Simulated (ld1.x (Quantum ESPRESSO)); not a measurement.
Pseudopotential generation for caesium: PAW, LDA (PZ), scalar-relativistic.

```json
{
 "Element": "caesium",
 "Generator": "ld1.x (Quantum ESPRESSO) 7.5",
 "Type": "PAW",
 "Functional": "LDA (PZ)",
 "Relativity": "scalar-relativistic",
 "Frozen core": "[Kr] 4d10",
 "Valence charge": "9",
 "Reference configuration": "5s2 5p6 5d0 6s1 6p0",
 "Partial waves": "5s (bound): rcut 2.25, rcutus 2.40 bohr; 6s (bound): rcut 2.25, rcutus 2.40 bohr; 5p (bound): rcut 3.15, rcutus 4.10 bohr; 6p (bound, empty): rcut 3.15, rcutus 4.10 bohr; 5d (bound, empty): rcut 3.20, rcutus 4.20 bohr; 5d channel at 2.95 Ry: rcut 3.20, rcutus 4.20 bohr",
 "Local potential": "all-electron potential smoothed inside 2.25 bohr (lloc = -1)",
 "Core correction": "a·sin(br)/r model core, default radius (ld1.x builds one for every PAW set, though the input has nlcc=.false.)",
 "Augmentation charge": "BESSEL, radius 2.50 bohr"
}
```

What the tests gave:

- Configuration tests: 2 of 9 tests not solved or not reliable; not counted: 5s1 5p6 5d0 6s1 6p0 (solver errors, printed error -327 eV); 5s2 5p5 5d0 6s1 6p0 (solver errors, printed error -284 eV)
- Lowest eigenvalue of the overlap operator: -0.80 (p channel); it is negative, so in a basis up to 400 Ry S is not positive definite and the file is unfit for use

The ghost test of this file was not conclusive. Its overlap operator is not positive definite in a basis up to 400 Ry (lowest eigenvalue p -0.80), so the file is unfit for use: the generalised eigenproblem breaks down once the basis is large enough, and its test numbers describe a broken file.

Generation and tests took about 5.2 s on one core of a shared server CPU.
